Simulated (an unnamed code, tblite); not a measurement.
Series SnHMe2X: vertical triplet (eV) at several levels, gas phase, relaxed structures; the unnamed code, xTB through tblite. Core potentials for I, Sn in the def2 sets, no spin–orbit coupling. xTB has no spin-polarisation term. A dash marks a value that wasn't run or was left out as unsound. The structures are stationary points that may keep the symmetry of their start. Remarks come from the PBE and PBE0 runs and from stability tests at other levels; not every state was tested. HOMO above LUMO (over both spins in singlets and doublets, within one spin in higher multiplets; at PBE or PBE0), or a gap under 0.15 eV within one spin, warns that the state may not be the lowest or that an electron is smeared out.

```json
{"species": "SnHMe2I (C2H7ISn)", "state": "singlet", "geometry": "r2SCAN-D4/def2-SVP", "GFN1-xTB": "4.53", "GFN2-xTB": "4.09", "PBE-D4/def2-TZVP": "4.52", "r2SCAN-D4/def2-TZVP": "4.69", "PBE0-D4/def2-TZVP": "4.79", "remarks": "gap within one spin near zero at PBE or PBE0 (triplet)"}
{"species": "SnHMe2F (C2H7FSn)", "state": "singlet", "geometry": "PBE0-D4/def2-SVP", "GFN1-xTB": "5.50", "GFN2-xTB": "5.37", "PBE-D4/def2-TZVP": "–", "r2SCAN-D4/def2-TZVP": "6.28", "PBE0-D4/def2-TZVP": "–", "remarks": "gap within one spin near zero at PBE or PBE0 (triplet), HOMO above LUMO (triplet)"}
{"species": "SnHMe2Cl (C2H7ClSn)", "state": "singlet", "geometry": "PBE-D4/def2-SVP", "GFN1-xTB": "5.10", "GFN2-xTB": "4.59", "PBE-D4/def2-TZVP": "–", "r2SCAN-D4/def2-TZVP": "5.65", "PBE0-D4/def2-TZVP": "5.87", "remarks": "gap within one spin near zero at PBE or PBE0 (triplet), HOMO above LUMO (triplet)"}
{"species": "SnHMe2(SiH3) (C2H10SiSn)", "state": "singlet", "geometry": "PBE-D4/def2-SVP", "GFN1-xTB": "4.64", "GFN2-xTB": "4.06", "PBE-D4/def2-TZVP": "5.41", "r2SCAN-D4/def2-TZVP": "5.51", "PBE0-D4/def2-TZVP": "5.64", "remarks": "–"}
{"species": "SnHMe2Et (C4H12Sn)", "state": "singlet", "geometry": "r2SCAN-D4/def2-SVP", "GFN1-xTB": "5.82", "GFN2-xTB": "5.58", "PBE-D4/def2-TZVP": "5.95", "r2SCAN-D4/def2-TZVP": "6.13", "PBE0-D4/def2-TZVP": "6.29", "remarks": "–"}
{"species": "SnHMe2(nBu) (C6H16Sn)", "state": "singlet", "geometry": "r2SCAN-D4/def2-SVP", "GFN1-xTB": "5.79", "GFN2-xTB": "5.57", "PBE-D4/def2-TZVP": "5.93", "r2SCAN-D4/def2-TZVP": "6.14", "PBE0-D4/def2-TZVP": "6.31", "remarks": "–"}
```

Q: Estimate the rows for SnHMe2(OAc) (C4H10O2Sn) (singlet, PBE-D4/def2-SVP geometry); SnHMe2(OSiMe3) (C5H16OSiSn) (singlet, PBE-D4/def2-SVP geometry).

A: 
```
                    species    state         geometry  GFN1-xTB  GFN2-xTB  PBE-D4/def2-TZVP  r2SCAN-D4/def2-TZVP  PBE0-D4/def2-TZVP                                                 remarks
    SnHMe2(OAc) (C4H10O2Sn)  singlet  PBE-D4/def2-SVP      5.21      4.70              5.29                 5.28               5.37  gap within one spin near zero at PBE or PBE0 (triplet)
SnHMe2(OSiMe3) (C5H16OSiSn)  singlet  PBE-D4/def2-SVP      5.21      4.65              5.29                 5.61               5.84                                                       –
```

Over the 6 species that have every level, the mean is 5.20 at GFN1-xTB, 4.78 at GFN2-xTB, 5.40 at PBE-D4/def2-TZVP, 5.56 at r2SCAN-D4/def2-TZVP, 5.71 at PBE0-D4/def2-TZVP.

Timing: runs on various AMD EPYC, Arm Neoverse and Intel Xeon processors. Of these: r2SCAN-D4/def2-TZVP single point in the unnamed code (18 runs, 11 to 24 atoms), 3.3 to 40 s each on 2 to 4 threads, plus one NVIDIA H100 GPU for 4 of the runs; PBE-D4/def2-SVP relaxation in the unnamed code (4 runs, 11 to 24 atoms), 9.5 to 44 s each on 2 to 4 threads, plus one NVIDIA H100 GPU for one of the runs; r2SCAN-D4/def2-SVP relaxation in the unnamed code (3 runs, 11 to 23 atoms), 22 s to 2 min each on 2 to 4 threads. The hosts and some GPUs were shared, and the unnamed code was a development build.
